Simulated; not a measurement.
Input file:

```yaml
crystal:
  periodic: [false, false, false]
  atoms:
    - { symbol: C, position_ang: [1.250148, 0.566235, 2.036048] }
    - { symbol: "N", position_ang: [0.936336, 0.8132, 0.56402] }
    - { symbol: Si, position_ang: [-0.167752, -0.454926, -0.16485] }
    - { symbol: Al, position_ang: [0.891368, -1.900334, -1.645965] }
    - { symbol: C, position_ang: [-1.590147, 0.528956, -1.005713] }
    - { symbol: O, position_ang: [-2.464824, 1.107311, 0.062123] }
    - { symbol: H, position_ang: [1.922619, 1.37292, 2.407372] }
    - { symbol: H, position_ang: [1.743469, -0.414453, 2.26891] }
    - { symbol: H, position_ang: [0.30306, 0.612055, 2.616663] }
    - { symbol: H, position_ang: [1.889381, 0.769553, 0.079179] }
    - { symbol: H, position_ang: [-0.797578, -1.14608, 0.960204] }
    - { symbol: H, position_ang: [1.723865, -3.054334, -1.125098] }
    - { symbol: H, position_ang: [0.816565, -1.666034, -3.140824] }
    - { symbol: H, position_ang: [-1.157668, 1.329787, -1.663399] }
    - { symbol: H, position_ang: [-2.176127, -0.144743, -1.691507] }
    - { symbol: H, position_ang: [-3.145614, 1.658189, -0.512864] }
basis:
  gaussian: { orbitals: STO-3G }
hamiltonian:
  xc: blyp
  dispersion: d4
phonons: {}
```

Run as:

```bash
$ dft run input.yaml --threads 1 --pin off --max-ram 2048MiB --backend cpu --events-out ev --progress --plain --runs-dir out
```

Hardware: 1 thread of Arm Neoverse V1, with other jobs on the host.

Q: Roughly how long does this run take, and how much memory?

A: 4.6 min, with a peak of 0.11 GiB, for 0 ionic steps.
